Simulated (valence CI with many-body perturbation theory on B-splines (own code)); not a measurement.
**E1 transitions of Og¹¹²⁺**

Method: configuration interaction combined with many-body perturbation theory (CI+MBPT): four valence electrons over a frozen Dirac-Fock core [He], a basis of 11 s, 11 p, 10 d, 8 f, 5 g, 2 h functions for each j, with the one-electron correlation potential Σ1, the two-electron term Σ2, the three-electron term Σ3, Breit, model QED; selected CI, second order for the rest, scaled by the run's own slope (own B-spline code, finite nucleus).

The last digits are not significant, and no measured levels were compared; by estimate large intervals hold to a few tenths of a per cent, small ones and those within an open d or f shell to about a per cent. Among the levels kept, up to 1500 cm⁻¹ of a level comes from second order outside the variational space, and about a tenth of that is noise between levels of different J, which matters for small intervals. The start configuration was taken from a lighter ion of the sequence.

Lines 201 to 250 of 388 in falling wavelength, among levels below 397440 × 10³ cm⁻¹, chosen from the strongest by gf and those to the six lowest levels. Wavelengths and rates use the calculated energies. Electric multipoles are in the length gauge, E1 and E2 with the static RPA response of the core. Weak lines are less certain than strong ones. Lines between different terms over intervals too small for the method are left out, as are lines whose strength nearly cancels. The highest levels of a list are the least certain.

Levels are named by their leading jj configuration (3d3/2^4 stands for four electrons in 3d with j = 3/2), which in mixed levels can hold well under half, so a name can repeat and another be missing. Letters in brackets count levels of one name in rising energy.

| λ vac (Å) | Upper | Lower | A (s⁻¹) | S (a.u.) |
| --- | --- | --- | --- | --- |
| 1.303 | (2s^2 2p1/2 3p3/2) J=2 | (2s 2p1/2 2p3/2^2) J=2 [b] | 1.14e+10 | 6.23e-08 |
| 1.302 | (2s^2 2p1/2 3p3/2) J=1 | (2s 2p1/2 2p3/2^2) J=2 [b] | 7.40e+08 | 2.42e-09 |
| 1.298 | (2s^2 2p1/2 3p3/2) J=1 | (2s 2p1/2 2p3/2^2) J=0 | 2.57e+10 | 8.32e-08 |
| 1.274 | (2s^2 2p1/2 3p3/2) J=2 | (2s 2p1/2 2p3/2^2) J=3 | 5.56e+10 | 2.84e-07 |
| 1.270 | (2s^2 2p1/2 3p3/2) J=2 | (2s 2p1/2 2p3/2^2) J=2 [a] | 3.21e+09 | 1.62e-08 |
| 1.270 | (2s^2 2p1/2 3p3/2) J=1 | (2s 2p1/2 2p3/2^2) J=2 [a] | 6.19e+10 | 1.88e-07 |
| 1.238 | (2s^2 2p1/2 3d5/2) J=3 | (2p1/2^2 2p3/2^2) J=2 | 7.76e+06 | 5.08e-11 |
| 1.238 | (2s^2 2p1/2 3d5/2) J=2 | (2p1/2^2 2p3/2^2) J=2 | 2.91e+07 | 1.36e-10 |
| 1.238 | (2s^2 2p1/2 3d3/2) J=1 | (2s^2 2p3/2^2) J=0 | 6.00e+08 | 1.68e-09 |
| 1.235 | (2s 2p1/2^2 3d3/2) J=2 | (2s 2p1/2 2p3/2^2) J=1 [b] | 7.78e+08 | 3.62e-09 |
| 1.235 | (2s 2p1/2^2 3d3/2) J=1 | (2s 2p1/2 2p3/2^2) J=1 [b] | 3.85e+09 | 1.07e-08 |
| 1.235 | (2s 2p1/2^2 3d3/2) J=2 | (2s 2p1/2 2p3/2^2) J=1 [a] | 5.25e+07 | 2.44e-10 |
| 1.235 | (2s 2p1/2^2 3d3/2) J=1 | (2s 2p1/2 2p3/2^2) J=1 [a] | 1.57e+09 | 4.38e-09 |
| 1.234 | (2s 2p1/2^2 3d3/2) J=2 | (2s 2p1/2 2p3/2^2) J=2 [b] | 1.03e+08 | 4.77e-10 |
| 1.234 | (2s 2p1/2^2 3d3/2) J=1 | (2s 2p1/2 2p3/2^2) J=2 [b] | 2.83e+09 | 7.88e-09 |
| 1.230 | (2s 2p1/2^2 3d3/2) J=1 | (2s 2p1/2 2p3/2^2) J=0 | 2.53e+08 | 6.98e-10 |
| 1.228 | (2s 2p3/2^3) J=2 | (2s 2p1/2^2 3s) J=1 | 2.27e+07 | 1.03e-10 |
| 1.224 | (2s^2 2p1/2 3d3/2) J=2 | (2s^2 2p3/2^2) J=2 | 6.76e+09 | 3.06e-08 |
| 1.222 | (2s^2 2p1/2 3d3/2) J=1 | (2s^2 2p3/2^2) J=2 | 2.62e+08 | 7.06e-10 |
| 1.219 | (2s 2p3/2^3) J=1 | (2s 2p1/2^2 3s) J=0 | 1.33e+07 | 3.57e-11 |
| 1.208 | (2s 2p1/2^2 3d3/2) J=2 | (2s 2p1/2 2p3/2^2) J=3 | 2.06e+09 | 8.97e-09 |
| 1.206 | (2s 2p3/2^3) J=1 | (2s 2p1/2^2 3s) J=1 | 8.10e+06 | 2.10e-11 |
| 1.205 | (2s 2p1/2^2 3d3/2) J=2 | (2s 2p1/2 2p3/2^2) J=2 [a] | 7.06e+09 | 3.05e-08 |
| 1.205 | (2s 2p1/2^2 3d3/2) J=1 | (2s 2p1/2 2p3/2^2) J=2 [a] | 4.33e+08 | 1.12e-09 |
| 1.203 | (2s 2p1/2^2 3p3/2) J=1 | (2s^2 2p3/2^2) J=0 | 6.58e+08 | 1.70e-09 |
| 1.191 | (2s 2p3/2^3) J=2 | (2s^2 2p1/2 3p1/2) J=1 | 6.88e+06 | 2.87e-11 |
| 1.190 | (2s 2p1/2^2 3p3/2) J=2 | (2s^2 2p3/2^2) J=2 | 1.66e+07 | 6.89e-11 |
| 1.187 | (2s 2p1/2^2 3p3/2) J=1 | (2s^2 2p3/2^2) J=2 | 2.07e+09 | 5.13e-09 |
| 1.187 | (2s 2p3/2^3) J=1 | (2s^2 2p1/2 3p1/2) J=0 | 1.60e+06 | 3.96e-12 |
| 1.186 | (2p1/2 2p3/2^3) J=1 | (2s 2p1/2^2 3p1/2) J=0 | 1.19e+07 | 2.94e-11 |
| 1.184 | (2p1/2 2p3/2^3) J=1 | (2s 2p1/2^2 3p1/2) J=1 | 6.60e+05 | 1.62e-12 |
| 1.184 | (2p1/2 2p3/2^3) J=2 | (2s 2p1/2^2 3p1/2) J=1 | 1.32e+06 | 5.39e-12 |
| 1.171 | (2s 2p3/2^3) J=1 | (2s^2 2p1/2 3p1/2) J=1 | 1.81e+06 | 4.29e-12 |
| 1.139 | (2s 2p1/2^2 3d5/2) J=3 | (2s 2p1/2 2p3/2^2) J=2 [b] | 2.88e+08 | 1.47e-09 |
| 1.137 | (2s 2p1/2^2 3d5/2) J=2 | (2s 2p1/2 2p3/2^2) J=1 [b] | 4.24e+08 | 1.54e-09 |
| 1.137 | (2s 2p1/2^2 3d5/2) J=2 | (2s 2p1/2 2p3/2^2) J=1 [a] | 1.68e+08 | 6.10e-10 |
| 1.136 | (2s 2p1/2^2 3d5/2) J=2 | (2s 2p1/2 2p3/2^2) J=2 [b] | 1.18e+09 | 4.29e-09 |
| 1.129 | (2s^2 2p1/2 3d5/2) J=3 | (2s^2 2p3/2^2) J=2 | 4.27e+08 | 2.12e-09 |
| 1.129 | (2s^2 2p1/2 3d5/2) J=2 | (2s^2 2p3/2^2) J=2 | 2.25e+09 | 7.99e-09 |
| 1.127 | (2p1/2 2p3/2^3) J=1 | (2s^2 2p1/2 3s) J=1 | 1.46e+03 | 3.09e-15 |
| 1.127 | (2p1/2 2p3/2^3) J=1 | (2s^2 2p1/2 3s) J=0 | 4.85e+04 | 1.03e-13 |
| 1.126 | (2p1/2 2p3/2^3) J=2 | (2s^2 2p1/2 3s) J=1 | 2.65e+04 | 9.35e-14 |
| 1.117 | (2s 2p1/2^2 3d5/2) J=3 | (2s 2p1/2 2p3/2^2) J=3 | 1.39e+09 | 6.71e-09 |
| 1.114 | (2s 2p1/2^2 3d5/2) J=2 | (2s 2p1/2 2p3/2^2) J=3 | 1.50e+08 | 5.11e-10 |
| 1.114 | (2s 2p1/2^2 3d5/2) J=3 | (2s 2p1/2 2p3/2^2) J=2 [a] | 9.93e+08 | 4.74e-09 |
| 1.111 | (2s 2p1/2^2 3d5/2) J=2 | (2s 2p1/2 2p3/2^2) J=2 [a] | 2.63e+08 | 8.92e-10 |
| 1.091 | (2s^2 2p1/2 4s) J=1 | (2s 2p1/2^2 3s) J=0 | 2.64e+12 | 5.09e-06 |
| 1.091 | (2s^2 2p1/2 4p1/2) J=1 | (2s 2p1/2^2 3p1/2) J=0 | 1.89e+12 | 3.64e-06 |
| 1.089 | (2s^2 2p1/2 4p1/2) J=1 | (2s 2p1/2^2 3p1/2) J=1 | 3.48e+11 | 6.66e-07 |
| 1.085 | (2s^2 2p1/2 4p1/2) J=0 | (2s 2p1/2^2 3p1/2) J=1 | 4.45e+11 | 2.81e-07 |

Time and hardware: the calculation behind this took 2.2 min of wall time on one thread of Arm Neoverse V2. The host was shared with other jobs.
